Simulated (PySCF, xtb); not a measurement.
In(F)2(OH)(OH2) (F2H3InO2), SMILES O.[F][In]([OH])[F] (of its parts, which are bonded in the computed structure), neutral, multiplicity 1.

xtb 6.7.1 with GFN2-xTB at its own geometry gives an orbital gap of 3.56 eV and a dipole moment of 4.27 D.

Geometry: B3LYP-D3(BJ)/def2-SVP. The def2 effective core potentials stand for the cores of In; spin–orbit coupling is left out. One conformer was computed; it need not be the lowest.

Q: What does M06-2X/def2-TZVP (PySCF) give? (An estimate is asked for; the answer gives what the named calculation found.)

A: gap 9.48 eV (levels -10.87 and -1.39 eV), dipole 3.30 D.
